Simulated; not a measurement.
Values are calculated unless marked as measured or tabulated.
Fm2+, configuration [Rn] 5f11 7p1 (not the ground configuration).

Level of theory: Dirac Kohn-Sham, PBEsol, spin-unpolarised, spherical densities, point nucleus; open shells are shared between the two j in proportion to 2j + 1 (a radial shooting solver on a logarithmic mesh with Libxc functionals).

Energy parts (eV):
total: -950054.10
kinetic: 1232134.65
electron-nucleus: -2514875.47
Hartree: 347721.94
exchange-correlation: -15035.23

Orbitals (lengths in bohr, moments of r in powers of bohr; r(max) is where P^2 peaks):
| orbital | occ. | eigenvalue (eV) | r(max) | <r^4> | small-component weight |
|---|---|---|---|---|---|
| 1s1/2 | 2 | -142546.1 | 0.006888 | 1.231e-07 | 1.56e-01 |
| 2s1/2 | 2 | -27520.73 | 0.04244 | 0.00001596 | 3.74e-02 |
| 2p1/2 | 2 | -26591.41 | 0.02951 | 8.899e-06 | 3.75e-02 |
| 2p3/2 | 4 | -20738.08 | 0.03956 | 0.00001969 | 3.05e-02 |
| 3s1/2 | 2 | -7141.335 | 0.1205 | 0.0005679 | 1.30e-02 |
| 3p1/2 | 2 | -6722.072 | 0.1110 | 0.0004748 | 1.29e-02 |
| 3p3/2 | 4 | -5343.858 | 0.1308 | 0.0008443 | 1.08e-02 |
| 3d3/2 | 4 | -4708.743 | 0.09984 | 0.0005223 | 1.07e-02 |
| 3d5/2 | 6 | -4444.429 | 0.1049 | 0.0006117 | 1.03e-02 |
| 4s1/2 | 2 | -1919.949 | 0.2672 | 0.01107 | 4.86e-03 |
| 4p1/2 | 2 | -1727.209 | 0.2626 | 0.01106 | 4.75e-03 |
| 4p3/2 | 4 | -1352.952 | 0.3000 | 0.01841 | 3.95e-03 |
| 4d3/2 | 4 | -1055.565 | 0.2865 | 0.01838 | 3.74e-03 |
| 4d5/2 | 6 | -989.2643 | 0.2968 | 0.02101 | 3.55e-03 |
| 4f5/2 | 6 | -597.2517 | 0.2475 | 0.01955 | 3.21e-03 |
| 4f7/2 | 8 | -578.8344 | 0.2519 | 0.02082 | 3.13e-03 |
| 5s1/2 | 2 | -458.4476 | 0.5434 | 0.1801 | 1.69e-03 |
| 5p1/2 | 2 | -379.1997 | 0.5548 | 0.2084 | 1.59e-03 |
| 5p3/2 | 4 | -281.9778 | 0.6291 | 0.3519 | 1.28e-03 |
| 5d3/2 | 4 | -167.7190 | 0.6656 | 0.5402 | 1.06e-03 |
| 5d5/2 | 6 | -153.3461 | 0.6888 | 0.6294 | 9.96e-04 |
| 5f5/2 | 4.71429 | -28.4094 | 0.8133 | 3.655 | 5.47e-04 |
| 5f7/2 | 6.28571 | -26.3286 | 0.8303 | 4.240 | 5.19e-04 |
| 6s1/2 | 2 | -81.8113 | 1.136 | 4.237 | 4.16e-04 |
| 6p1/2 | 2 | -57.9547 | 1.228 | 6.647 | 3.36e-04 |
| 6p3/2 | 4 | -42.2759 | 1.439 | 13.22 | 2.38e-04 |
| 7p1/2 | 0.333333 | -13.7249 | 3.294 | 320.9 | 4.75e-05 |
| 7p3/2 | 0.666667 | -11.7889 | 3.841 | 529.1 | 3.77e-05 |

The highest occupied level is 7p3/2 at -11.789 eV. Summed over all electrons, <r^2> = 66.32 bohr^2, which gives a Langevin (diamagnetic) susceptibility term of -52.5 x 10^-6 cm^3/mol. The density falls to 0.001 e/bohr^3 at r = 4.58 bohr.

Run time: the calculation behind this needed 0.32 s of wall time on one thread (processor not recorded).
